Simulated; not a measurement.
HF$_{2}$ (SMILES F.[F-]), charge -1, singlet, at a GFN2-xTB geometry (a gas-phase anion, which may not be bound at this level); CAM-B3LYP/3-21G run with an electronic-structure code.

The program was given this input:
Input:
```yaml
crystal:
  periodic: [false, false, false]
  atoms:
    - {symbol: F, position_ang: [-0.00000000, -0.00000000, -1.14069843]}
    - {symbol: H, position_ang: [0.00000000, 0.00000000, 0.00000000]}
    - {symbol: F, position_ang: [0.00000000, 0.00000000, 1.14069843]}
basis:
  gaussian:
    orbitals: 3-21G.json
    final_grid: {core_spheres: 6, valence_spheres: 12, degree: 29}
hamiltonian:
  xc: cam_b3lyp
total_charge: -1
```
The basis file holds 3-21G in the JSON format of the Basis Set Exchange.

Output, abridged:

```
Functional definition: CAM-B3LYP
191 factors; integrals over basis functions are off by at most 4.7e-4 eV
85 factors; integrals over basis functions are off by at most 3.3e-6 eV
mean field evaluation 1: about -5417.8362 eV, gradient 7.7e0 eV
mean field evaluation 2: about -5417.9781 eV, gradient 2.0e0 eV
mean field evaluation 4: about -5417.9814 eV, gradient 1.0e0 eV
mean field evaluation 8: about -5417.9772 eV, gradient 6.6e-3 eV
mean field -5417.97723743 eV, -199.1069910387 hartree, gradient 5.8e-5 eV, S^2 0.000000; 0 other end points of the search recorded, 0 dependent functions left out
reference -5417.97727373 eV, -199.1069923727 hartree; 10, 10 occupied and 10, 10 virtual orbitals, 191 factors
Total energy: -5417.97727373 eV, -199.1069923727 hartree
```
